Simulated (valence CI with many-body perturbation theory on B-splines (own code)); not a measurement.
**Level structure of Cf LXXXVI**

Computed by valence CI with perturbative core correlation (CI+MBPT): three valence electrons over a frozen Dirac-Fock core [Ne], radial functions for each j: 11 s, 11 p, 10 d, 8 f, 5 g, 2 h, with the one-electron correlation potential Σ1, the two-electron term Σ2, the three-electron term Σ3, Breit, model QED; selected CI, second order for the rest, scaled by the run's own slope (own B-spline code, finite nucleus).

The last digits are not significant, and no measured levels were compared; by estimate large intervals hold to a few tenths of a per cent, small ones and those within an open d or f shell to about a per cent.

Levels 91 to 135 of 157, with energies above the lowest level, (3s^2 3p1/2) J=1/2. "Leading %" is the weight of the configuration and term that name the level; weights of strongly mixed levels are sums over their largest components and can fall short. In the jj column 3d3/2^4 stands for four electrons in 3d with j = 3/2.

```csv
No.,Configuration,Term,J,E (Ry),Leading %,g,Second component,Leading jj
91,3p2.3d,2F,5/2,385.23,28,1.129,28 % 3p2.3d 4D,3p3/2^2 3d3/2 (99 %)
92,3p2.3d,2F,7/2,385.34,41,1.080,29 % 3p2.3d 2G,3p3/2^2 3d3/2 (100 %)
93,3p2.3d,4P,1/2,385.36,52,1.765,23 % 3p2.3d 2P,3p3/2^2 3d3/2 (100 %)
94,3p2.3d,2D,3/2,387.57,71,0.821,13 % 3p2.3d 4D,3p3/2^2 3d3/2 (99 %)
95,3p2.3d,2F,7/2,405.05,50,1.228,40 % 3p2.3d 4D,3p3/2^2 3d5/2 (100 %)
96,3p2.3d,4F,9/2,405.08,65,1.232,35 % 3p2.3d 2G,3p3/2^2 3d5/2 (100 %)
97,3p.3d2,4F°,3/2,406.43,29,0.885,27 % 3p.3d2 4D°,3p3/2 3d3/2^2 (100 %)
98,3p2.3d,2P,1/2,406.44,63,1.075,23 % 3p2.3d 2S,3p3/2^2 3d5/2 (100 %)
99,3p.3d2,4F°,5/2,407.17,32,0.965,20 % 3p.3d2 2F°,3p3/2 3d3/2^2 (99 %)
100,3p.3d2,2G°,7/2,407.18,35,1.011,28 % 3p.3d2 2F°,3p3/2 3d3/2^2 (99 %)
101,3p.3d2,4D°,1/2,407.28,70,0.227,26 % 3p.3d2 2P°,3p3/2 3d3/2^2 (100 %)
102,3p2.3d,2D,5/2,408.34,74,1.187,18 % 3p2.3d 4D,3p3/2^2 3d5/2 (100 %)
103,3p2.3d,2P,3/2,409.23,46,1.191,25 % 3p2.3d 2D,3p3/2^2 3d5/2 (99 %)
104,3p2.3d,2D,5/2,409.61,52,1.187,23 % 3p2.3d 4P,3p3/2^2 3d5/2 (99 %)
105,3p.3d2,2P°,3/2,410.11,39,1.315,18 % 3p.3d2 4P°,3p3/2 3d3/2^2 (99 %)
106,3p.3d2,4G°,9/2,426.51,60,1.152,21 % 3p.3d2 2G°,3p3/2 3d3/2 3d5/2 (100 %)
107,3p.3d2,4F°,7/2,427.13,33,1.189,23 % 3p.3d2 4D°,3p3/2 3d3/2 3d5/2 (100 %)
108,3p.3d2,2H°,11/2,428.30,73,1.115,27 % 3p.3d2 4G°,3p3/2 3d3/2 3d5/2 (99 %)
109,3p.3d2,4P°,5/2,428.49,46,1.336,26 % 3p.3d2 4D°,3p3/2 3d3/2 3d5/2 (100 %)
110,3p.3d2,4D°,3/2,428.54,45,1.071,37 % 3p.3d2 2D°,3p3/2 3d3/2 3d5/2 (100 %)
111,3p.3d2,4D°,5/2,428.58,49,1.128,28 % 3p.3d2 2F°,3p3/2 3d3/2 3d5/2 (100 %)
112,3p.3d2,2S°,1/2,428.58,41,1.587,26 % 3p.3d2 4P°,3p3/2 3d3/2 3d5/2 (100 %)
113,3p.3d2,2G°,7/2,429.10,41,1.078,21 % 3p.3d2 4D°,3p3/2 3d3/2 3d5/2 (100 %)
114,3d3,2D,3/2,430.28,43,0.749,38 % 3d3 4F,3d3/2^3 (100 %)
115,3p.3d2,2G°,7/2,430.35,39,1.103,23 % 3p.3d2 4F°,3p3/2 3d3/2 3d5/2 (99 %)
116,3p.3d2,2D°,5/2,430.46,48,1.163,19 % 3p.3d2 4D°,3p3/2 3d3/2 3d5/2 (99 %)
117,3p.3d2,2G°,9/2,430.86,71,1.064,18 % 3p.3d2 2H°,3p3/2 3d3/2 3d5/2 (100 %)
118,3p.3d2,2P°,3/2,430.91,35,1.298,28 % 3p.3d2 4S°,3p3/2 3d3/2 3d5/2 (99 %)
119,3p.3d2,2D°,3/2,431.90,55,1.056,16 % 3p.3d2 4P°,3p3/2 3d3/2 3d5/2 (99 %)
120,3p.3d2,2F°,5/2,432.42,71,0.931,18 % 3p.3d2 2D°,3p3/2 3d3/2 3d5/2 (100 %)
121,3p.3d2,2P°,1/2,432.89,74,0.664,12 % 3p.3d2 4D°,3p3/2 3d3/2 3d5/2 (99 %)
122,3p.3d2,4G°,11/2,448.27,73,1.200,27 % 3p.3d2 2H°,3p3/2 3d5/2^2 (99 %)
123,3p.3d2,2D°,5/2,449.57,51,1.200,20 % 3p.3d2 4P°,3p3/2 3d5/2^2 (100 %)
124,3p.3d2,2F°,7/2,449.77,50,1.216,41 % 3p.3d2 4D°,3p3/2 3d5/2^2 (100 %)
125,3p.3d2,4F°,9/2,450.09,54,1.197,40 % 3p.3d2 2G°,3p3/2 3d5/2^2 (100 %)
126,3d3,4F,5/2,451.07,77,1.047,20 % 3d3 2D,3d3/2^2 3d5/2 (100 %)
127,3p.3d2,2P°,1/2,451.72,64,0.979,22 % 3p.3d2 2S°,3p3/2 3d5/2^2 (100 %)
128,3d3,4P,3/2,451.77,38,1.132,35 % 3d3 4F,3d3/2^2 3d5/2 (100 %)
129,3d3,2H,9/2,451.87,51,1.004,40 % 3d3 2G,3d3/2^2 3d5/2 (100 %)
130,3d3,2G,7/2,452.11,51,1.012,25 % 3d3 2F,3d3/2^2 3d5/2 (100 %)
131,3d3,4P,1/2,452.40,55,1.745,45 % 3d3 2P,3d3/2^2 3d5/2 (100 %)
132,3p.3d2,2F°,7/2,453.20,51,1.167,21 % 3p.3d2 4D°,3p3/2 3d5/2^2 (99 %)
133,3p.3d2,2D°,5/2,453.58,60,1.145,15 % 3p.3d2 2F°,3p3/2 3d5/2^2 (100 %)
134,3p.3d2,2P°,3/2,453.62,66,1.264,11 % 3p.3d2 2D°,3p3/2 3d5/2^2 (100 %)
135,3p.3d2,2P°,3/2,454.99,50,1.245,29 % 3p.3d2 2D°,3p3/2 3d5/2^2 (99 %)
```

Where two levels of one J and parity lie close, their mixing, g and order are uncertain.

Cost: the calculation behind this took 63 s of wall time on one thread of Arm Neoverse V1. The host was shared, so the time is rough.
